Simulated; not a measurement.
**Molecular dynamics of C2H7SSb**

input.yaml

```yaml
crystal:
  periodic: [false, false, false]
  atoms:
    - { symbol: C, position_ang: [-1.063916, 1.28059, -0.401589] }
    - { symbol: Sb, position_ang: [0.425099, -0.202051, -1.03452] }
    - { symbol: C, position_ang: [1.455675, -0.195303, 0.90347] }
    - { symbol: S, position_ang: [-1.002605, -2.172852, -0.525266] }
    - { symbol: H, position_ang: [-0.57024, 2.268468, -0.305543] }
    - { symbol: H, position_ang: [-1.50182, 0.988559, 0.571931] }
    - { symbol: H, position_ang: [-1.864116, 1.343148, -1.16328] }
    - { symbol: H, position_ang: [0.722475, -0.309353, 1.724595] }
    - { symbol: H, position_ang: [2.179125, -1.032054, 0.935072] }
    - { symbol: H, position_ang: [1.998892, 0.764058, 1.019988] }
    - { symbol: H, position_ang: [-0.71317, -2.79031, -1.70436] }
magnetization:
  spin_polarized: true
basis:
  gaussian: { orbitals: def2-SVP }
hamiltonian:
  xc: pbe
md:
  timestep: 0.5
  n_steps: 150
  ensemble: nve
  temperature: 3000.0
  initial_velocities: maxwell_boltzmann
  seed: 591597
```

Launched with:

```bash
$ dft run input.yaml --threads 2 --pin off --max-ram 3072MiB --backend cpu --events-out ev --progress --plain --runs-dir out
```

It starts from a relaxed structure.

Output, in part (one step line in 3, the closing report, with atoms numbered from 0):

```
md step     0: t =     0.00 fs  T =  3000.0 K  F+E_penalty+E_count = -19548.72486097 eV  E_kin = 3.490020 eV  conserved = -19545.23484100 eV  (31 SCF iters)
md step     3: t =     1.50 fs  T =  2587.5 K  F+E_penalty+E_count = -19548.23576469 eV  E_kin = 3.010115 eV  conserved = -19545.22564962 eV  (30 SCF iters)
md step     6: t =     3.00 fs  T =  2235.8 K  F+E_penalty+E_count = -19547.82349503 eV  E_kin = 2.600974 eV  conserved = -19545.22252103 eV  (31 SCF iters)
md step     9: t =     4.50 fs  T =  2305.6 K  F+E_penalty+E_count = -19547.91031197 eV  E_kin = 2.682248 eV  conserved = -19545.22806438 eV  (30 SCF iters)
md step    12: t =     6.00 fs  T =  2224.8 K  F+E_penalty+E_count = -19547.81584333 eV  E_kin = 2.588154 eV  conserved = -19545.22768954 eV  (31 SCF iters)
md step    15: t =     7.50 fs  T =  1937.6 K  F+E_penalty+E_count = -19547.48048859 eV  E_kin = 2.254100 eV  conserved = -19545.22638809 eV  (31 SCF iters)
md step    18: t =     9.00 fs  T =  1747.9 K  F+E_penalty+E_count = -19547.25349893 eV  E_kin = 2.033436 eV  conserved = -19545.22006289 eV  (30 SCF iters)
md step    21: t =    10.50 fs  T =  2102.3 K  F+E_penalty+E_count = -19547.67679397 eV  E_kin = 2.445729 eV  conserved = -19545.23106540 eV  (32 SCF iters)
md step    24: t =    12.00 fs  T =  2067.2 K  F+E_penalty+E_count = -19547.63658171 eV  E_kin = 2.404845 eV  conserved = -19545.23173641 eV  (31 SCF iters)
md step    27: t =    13.50 fs  T =  1602.3 K  F+E_penalty+E_count = -19547.08429344 eV  E_kin = 1.863972 eV  conserved = -19545.22032176 eV  (31 SCF iters)
md step    30: t =    15.00 fs  T =  1673.6 K  F+E_penalty+E_count = -19547.17406230 eV  E_kin = 1.947018 eV  conserved = -19545.22704469 eV  (31 SCF iters)
md step    33: t =    16.50 fs  T =  1830.2 K  F+E_penalty+E_count = -19547.35640763 eV  E_kin = 2.129092 eV  conserved = -19545.22731527 eV  (30 SCF iters)
md step    36: t =    18.00 fs  T =  1833.9 K  F+E_penalty+E_count = -19547.36012411 eV  E_kin = 2.133448 eV  conserved = -19545.22667625 eV  (32 SCF iters)
md step    39: t =    19.50 fs  T =  1777.6 K  F+E_penalty+E_count = -19547.29193941 eV  E_kin = 2.067908 eV  conserved = -19545.22403104 eV  (32 SCF iters)
md step    42: t =    21.00 fs  T =  1939.5 K  F+E_penalty+E_count = -19547.48096614 eV  E_kin = 2.256342 eV  conserved = -19545.22462425 eV  (32 SCF iters)
md step    45: t =    22.50 fs  T =  2175.0 K  F+E_penalty+E_count = -19547.76243495 eV  E_kin = 2.530275 eV  conserved = -19545.23215962 eV  (31 SCF iters)
md step    48: t =    24.00 fs  T =  1865.2 K  F+E_penalty+E_count = -19547.39685830 eV  E_kin = 2.169878 eV  conserved = -19545.22698040 eV  (32 SCF iters)
md step    51: t =    25.50 fs  T =  1598.7 K  F+E_penalty+E_count = -19547.08193735 eV  E_kin = 1.859776 eV  conserved = -19545.22216098 eV  (31 SCF iters)
md step    54: t =    27.00 fs  T =  1767.7 K  F+E_penalty+E_count = -19547.28595094 eV  E_kin = 2.056461 eV  conserved = -19545.22949039 eV  (32 SCF iters)
md step    57: t =    28.50 fs  T =  1704.5 K  F+E_penalty+E_count = -19547.21029735 eV  E_kin = 1.982928 eV  conserved = -19545.22736913 eV  (33 SCF iters)
md step    60: t =    30.00 fs  T =  1459.3 K  F+E_penalty+E_count = -19546.92398203 eV  E_kin = 1.697713 eV  conserved = -19545.22626927 eV  (33 SCF iters)
md step    63: t =    31.50 fs  T =  1271.7 K  F+E_penalty+E_count = -19546.70186629 eV  E_kin = 1.479380 eV  conserved = -19545.22248620 eV  (31 SCF iters)
md step    66: t =    33.00 fs  T =  1432.0 K  F+E_penalty+E_count = -19546.89471226 eV  E_kin = 1.665893 eV  conserved = -19545.22881887 eV  (33 SCF iters)
md step    69: t =    34.50 fs  T =  1402.3 K  F+E_penalty+E_count = -19546.86191628 eV  E_kin = 1.631399 eV  conserved = -19545.23051699 eV  (32 SCF iters)
md step    72: t =    36.00 fs  T =  1077.5 K  F+E_penalty+E_count = -19546.47482930 eV  E_kin = 1.253479 eV  conserved = -19545.22135044 eV  (33 SCF iters)
md step    75: t =    37.50 fs  T =  1197.0 K  F+E_penalty+E_count = -19546.62007105 eV  E_kin = 1.392487 eV  conserved = -19545.22758444 eV  (32 SCF iters)
md step    78: t =    39.00 fs  T =  1328.9 K  F+E_penalty+E_count = -19546.77346267 eV  E_kin = 1.545985 eV  conserved = -19545.22747792 eV  (32 SCF iters)
md step    81: t =    40.50 fs  T =  1296.7 K  F+E_penalty+E_count = -19546.73432534 eV  E_kin = 1.508485 eV  conserved = -19545.22584081 eV  (33 SCF iters)
md step    84: t =    42.00 fs  T =  1264.2 K  F+E_penalty+E_count = -19546.69617237 eV  E_kin = 1.470646 eV  conserved = -19545.22552600 eV  (33 SCF iters)
md step    87: t =    43.50 fs  T =  1356.8 K  F+E_penalty+E_count = -19546.80333406 eV  E_kin = 1.578389 eV  conserved = -19545.22494469 eV  (33 SCF iters)
md step    90: t =    45.00 fs  T =  1551.0 K  F+E_penalty+E_count = -19547.03468141 eV  E_kin = 1.804322 eV  conserved = -19545.23035908 eV  (34 SCF iters)
md step    93: t =    46.50 fs  T =  1376.2 K  F+E_penalty+E_count = -19546.82857628 eV  E_kin = 1.600934 eV  conserved = -19545.22764216 eV  (32 SCF iters)
md step    96: t =    48.00 fs  T =  1156.1 K  F+E_penalty+E_count = -19546.56839289 eV  E_kin = 1.344976 eV  conserved = -19545.22341672 eV  (34 SCF iters)
md step    99: t =    49.50 fs  T =  1211.7 K  F+E_penalty+E_count = -19546.63812224 eV  E_kin = 1.409644 eV  conserved = -19545.22847807 eV  (35 SCF iters)
md step   102: t =    51.00 fs  T =  1121.8 K  F+E_penalty+E_count = -19546.53089840 eV  E_kin = 1.305049 eV  conserved = -19545.22584963 eV  (36 SCF iters)
md step   105: t =    52.50 fs  T =  1003.5 K  F+E_penalty+E_count = -19546.39375355 eV  E_kin = 1.167411 eV  conserved = -19545.22634269 eV  (35 SCF iters)
md step   108: t =    54.00 fs  T =   914.2 K  F+E_penalty+E_count = -19546.28821120 eV  E_kin = 1.063567 eV  conserved = -19545.22464390 eV  (35 SCF iters)
md step   111: t =    55.50 fs  T =   977.8 K  F+E_penalty+E_count = -19546.36393361 eV  E_kin = 1.137537 eV  conserved = -19545.22639696 eV  (35 SCF iters)
md step   114: t =    57.00 fs  T =  1058.9 K  F+E_penalty+E_count = -19546.46117219 eV  E_kin = 1.231900 eV  conserved = -19545.22927198 eV  (35 SCF iters)
md step   117: t =    58.50 fs  T =   925.9 K  F+E_penalty+E_count = -19546.30244420 eV  E_kin = 1.077165 eV  conserved = -19545.22527928 eV  (36 SCF iters)
md step   120: t =    60.00 fs  T =   891.0 K  F+E_penalty+E_count = -19546.26320611 eV  E_kin = 1.036494 eV  conserved = -19545.22671201 eV  (35 SCF iters)
md step   123: t =    61.50 fs  T =   898.0 K  F+E_penalty+E_count = -19546.27126874 eV  E_kin = 1.044737 eV  conserved = -19545.22653150 eV  (35 SCF iters)
md step   126: t =    63.00 fs  T =   891.1 K  F+E_penalty+E_count = -19546.26177108 eV  E_kin = 1.036615 eV  conserved = -19545.22515619 eV  (35 SCF iters)
md step   129: t =    64.50 fs  T =   986.5 K  F+E_penalty+E_count = -19546.37429502 eV  E_kin = 1.147580 eV  conserved = -19545.22671462 eV  (35 SCF iters)
md step   132: t =    66.00 fs  T =  1049.9 K  F+E_penalty+E_count = -19546.44856380 eV  E_kin = 1.221380 eV  conserved = -19545.22718396 eV  (66 SCF iters)
md step   135: t =    67.50 fs  T =  1093.1 K  F+E_penalty+E_count = -19546.49724816 eV  E_kin = 1.271602 eV  conserved = -19545.22564634 eV  (35 SCF iters)
md step   138: t =    69.00 fs  T =  1179.0 K  F+E_penalty+E_count = -19546.60043391 eV  E_kin = 1.371525 eV  conserved = -19545.22890891 eV  (36 SCF iters)
md step   141: t =    70.50 fs  T =  1161.9 K  F+E_penalty+E_count = -19546.57633711 eV  E_kin = 1.351704 eV  conserved = -19545.22463295 eV  (36 SCF iters)
md step   144: t =    72.00 fs  T =  1265.8 K  F+E_penalty+E_count = -19546.70065198 eV  E_kin = 1.472514 eV  conserved = -19545.22813816 eV  (36 SCF iters)
md step   147: t =    73.50 fs  T =  1278.0 K  F+E_penalty+E_count = -19546.71186714 eV  E_kin = 1.486728 eV  conserved = -19545.22513911 eV  (35 SCF iters)
md step   150: t =    75.00 fs  T =  1346.2 K  F+E_penalty+E_count = -19546.79286858 eV  E_kin = 1.566140 eV  conserved = -19545.22672896 eV  (54 SCF iters)
Total energy: -19546.79290537 eV, -718.3313899801 hartree
Atom 0 at    -1.259541     0.947036    -0.117443 Å, force    -0.492456     2.061431    -2.618890 eV/Å
Atom 1 at     0.533173    -0.231075    -0.916818 Å, force    -1.606873     0.118876    -1.088822 eV/Å
Atom 2 at     1.968175     0.561026     0.542681 Å, force     2.416946    -0.582708    -1.220857 eV/Å
Atom 3 at    -1.555767    -2.251612    -0.943852 Å, force     0.498283     1.634738     0.623589 eV/Å
Atom 4 at    -1.102674     1.808111     0.552993 Å, force     0.543228    -0.335746     0.541505 eV/Å
Atom 5 at    -1.727721     0.088142     0.289384 Å, force    -1.127444    -0.914415     1.179863 eV/Å
Atom 6 at    -2.028876     1.454028    -0.892288 Å, force     1.680677    -1.411684     0.884618 eV/Å
Atom 7 at     1.583965     1.514865     0.849038 Å, force    -0.359374     1.298345     0.054249 eV/Å
Atom 8 at     2.107381     0.026758     1.474517 Å, force     0.283696    -0.716027     0.647898 eV/Å
Atom 9 at     3.057035     0.678445    -0.015320 Å, force    -2.515474    -0.307418     1.197862 eV/Å
Atom 10 at    -0.874787    -3.364524    -1.170983 Å, force     0.678791    -0.845392    -0.201016 eV/Å
Dipole moment:     0.523873     0.326329     0.152891 e Å
```

All steps were run. The conserved energy stayed within 1.3 meV per atom of its start (net change 0.74 meV per atom), so the integration is sound. A run of 0.075 ps of so small a system gives no equilibrium averages.

The same pairs are bonded in the first frame and the last. Pairs count as bonded within 1.25 times the sum of covalent radii (0.12 Å more for H–H).

Last frame:

```xyz
11
Properties=species:S:1:pos:R:3
C -1.260 0.947 -0.117
Sb 0.533 -0.231 -0.917
C 1.968 0.561 0.543
S -1.556 -2.252 -0.944
H -1.103 1.808 0.553
H -1.728 0.088 0.289
H -2.029 1.454 -0.892
H 1.584 1.515 0.849
H 2.107 0.027 1.474
H 3.057 0.678 -0.015
H -0.875 -3.365 -1.171
```

The run took 14 min on 2 threads of Arm Neoverse N1, on a shared host, peak memory 0.2 GiB.
